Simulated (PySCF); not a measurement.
Open-shell species derived from `C=C1C=CCC(=C)C1`. All by UKS B3LYP (pcH-1 on C H) in PySCF, non-relativistic with spin–orbit coupling as a perturbation, on GFN2-xTB geometries; isolated species, one conformer each; SCF stability not tested. Couplings are magnitudes for isotopes of over 50 % abundance, averaged over nuclei equivalent by connectivity (but not across a short bond from an atom whose three angles sum to over 350°); populations are Mulliken's. The geometries weren't refined by DFT: couplings that depend on bond lengths, twists or pyramidal angles can differ widely from those at the functional's own minimum.

```
               species                change   ⟨S²⟩      g1      g2      g3       largest spin population on                                                        largest couplings
     C=C1[C]=CCC(=C)C1  H removed from sp2 C  0.764  2.0016  2.0022  2.0029      carbon bonded to 2 C (0.96)  1 × 1H 78 MHz, 1 × 1H 10 MHz, 1 × 1H 9 MHz, 2 × 1H 9 MHz, and 3 smaller
[H]/[C]=C1/C=CCC(=C)C1  H removed from sp2 C  0.762  2.0018  2.0022  2.0026  carbon bonded to C and H (1.06)   1 × 1H 37 MHz, 2 × 1H 7 MHz, 1 × 1H 5 MHz, 2 × 1H 5 MHz, and 3 smaller
```

Problem. Predict the same entries for `C=C1[CH]C=CC(=C)C1` [radical] (H removed from sp3 C).

Solution. ⟨S²⟩: 0.804; g1: 2.0022; g2: 2.0028; g3: 2.0028; largest spin population on: carbon bonded to 2 C and H (0.49); largest couplings: 2 × 1H 31 MHz, 2 × 1H 23 MHz, 2 × 1H 22 MHz, 2 × 1H 21 MHz, and 1 smaller. The largest Mulliken spin populations are on C5 (+0.49), C3 (+0.49), C1 (+0.36) and C7 (+0.36). Four atoms exceed +0.15. The positive populations add up to 1.72 and the negative ones to -0.72, together 2S = 1. (Numbering: [CH2:1]=[C:2]1[CH:3][CH:4]=[CH:5][C:6](=[CH2:7])[CH2:8]1 (hydrogens: H9, H10 on C1; H11 on C3; H12 on C4; H13 on C5; H14, H15 on C7; H16, H17 on C8).)

Problem. How many first-order lines does each doublet give under fast tumbling, over what width, and where is its centre at 9.5 GHz?

Solution. 
```json
{"species": "C=C1[CH]C=CC(=C)C1", "lines": "162", "width (mT)": "7.3", "centre (mT)": "338.94"}
{"species": "C=C1[C]=CCC(=C)C1", "lines": "288", "width (mT)": "4.4", "centre (mT)": "339.00"}
{"species": "[H]/[C]=C1/C=CCC(=C)C1", "lines": "288", "width (mT)": "2.7", "centre (mT)": "339.01"}
```

Splittings under 0.05 mT aren't counted.

Means can hide wide spreads in the frozen geometry: C=C1[C]=CCC(=C)C1, 2 × 1H from -8 to 13 MHz (mean 3); C=C1[CH]C=CC(=C)C1, 2 × 1H from -33 to -13 MHz (mean -23). The drawing needn't show where the spin sits: the atom drawn as the radical centre holds a spin population of 0.49 in C=C1[CH]C=CC(=C)C1.

Timing: 3 timed runs behind this (inputs of 17 atoms) needed 76 to 91 s of wall time each, on one thread of Arm Neoverse V1 or Arm Neoverse V2. The hosts were shared, so the times are rough.
